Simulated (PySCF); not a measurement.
PySCF 2.14 output of an unrestricted TPSSh calculation on a single atom or ion in cc-pVDZ-X2C, with the spin-free X2C one-electron Hamiltonian (Gaussian nucleus):

```
SCF conv_tol = 1e-09
number electrons alpha = 51  beta = 49
    V. N. Staroverov, G. E. Scuseria, J. Tao, and J. P. Perdew.,  J. Chem. Phys. 119, 12129 (2003)
cycle= 1 E= -35644.2712453259  delta_E= -0.0108  |g|= 0.257  |ddm|= 0.239
cycle= 2 E= -35644.2440524496  delta_E= 0.0272  |g|= 0.516  |ddm|= 0.304
cycle= 3 E= -35644.2802480837  delta_E= -0.0362  |g|= 0.00356  |ddm|= 0.195
cycle= 4 E= -35644.2802462949  delta_E= 1.79e-06  |g|= 0.00304  |ddm|= 0.0139
cycle= 5 E= -35644.2802477005  delta_E= -1.41e-06  |g|= 0.000144  |ddm|= 0.00351
cycle= 6 E= -35644.2802477053  delta_E= -4.83e-09  |g|= 1.15e-05  |ddm|= 0.000231
cycle= 7 E= -35644.2802477054  delta_E= -2.91e-11  |g|= 6.84e-06  |ddm|= 5.42e-05
converged SCF energy = -35644.2802477054  <S^2> = 2.0005041  2S+1 = 3.000336
```

The run itself started from symmetry-adapted Hartree-Fock orbitals and held the occupation by maximum overlap, on a logarithmic radial grid, so the iterations belong to that start.

Task: Which element, charge and spin multiplicity is this?

Result: Md⁺ (mendelevium, charge +1), multiplicity 3; the state was [Rn] 5f13 6d1, one real determinant (an excited configuration).

⟨L²⟩ = 18.00 against 30 for a pure H term, so this real determinant mixes terms. Spin-orbit coupling, absent here, splits the open shell strongly.
